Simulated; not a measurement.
Reactions of C2H6AlNSi (`[AlH2][NH]C#C[SiH3]`).

Calculated with an electronic-structure code (gas phase, PBE0-D4/def2-TZVP geometries, no zero-point term in ΔE). CCSD(T)/CBS adds triple-zeta CCSD(T) − MP2 to the extrapolated MP2 energy (def2 sets, frozen cores). This one scheme is used for every species. DFT in def2-TZVPP. B3LYP here is the variant with VWN-RPA as its local correlation; programs differ in this. Each species was taken in one conformer, which may not be the lowest. Close contacts that the SMILES don't draw, and that count in the energies: Al···S 2.51 Å in `N=CS[CH2][AlH2]`.

```
                                                                         reaction  CCSD(T)/CBS(def2) (eV)
        `[AlH2][NH]C#C[SiH3]` + `NC[SiH2]N` → `NC[SiH2][NH][AlH2]` + `NC#C[SiH3]`                       ?
        `[AlH2][NH]C#C[SiH3]` + `C[SiH2]BN` → `C[SiH2]B[NH][AlH2]` + `NC#C[SiH3]`                    0.40
                   `[AlH2][NH]C#C[SiH3]` + `C#CF` → `FC#[C][AlH2]` + `NC#C[SiH3]`                       ?
`[AlH2][NH]C#C[SiH3]` + orthosilicic acid → `O[Si](O)(O)[O][AlH2]` + `NC#C[SiH3]`                   -0.54
            `[AlH2][NH]C#C[SiH3]` + `CC(N)=S` → `CC(=S)[NH][AlH2]` + `NC#C[SiH3]`                    0.18
               `[AlH2][NH]C#C[SiH3]` + `CSC=N` → `N=CS[CH2][AlH2]` + `NC#C[SiH3]`                    1.11
```

Problem. Fill in the missing values. (Estimate.)

Solution. The calculation gave: `[AlH2][NH]C#C[SiH3]` + `NC[SiH2]N` → `NC[SiH2][NH][AlH2]` + `NC#C[SiH3]`: +0.05 eV; `[AlH2][NH]C#C[SiH3]` + `C#CF` → `FC#[C][AlH2]` + `NC#C[SiH3]`: +0.37 eV.

Largest T1 diagnostic: 0.017, for `CC(=S)[NH][AlH2]`.

Wall times of runs on species here (4 to 14 atoms): PBE0-D4/def2-TZVPP single point (14 runs), 1.8 to 7 s each; PBE0-D4/def2-TZVP vibrational analysis (9 runs), 20 s to 6 min each. They ran on 2 to 4 threads of various AMD EPYC and Arm Neoverse processors (where recorded). Some hosts were shared, so the times are rough. The program was a development build.
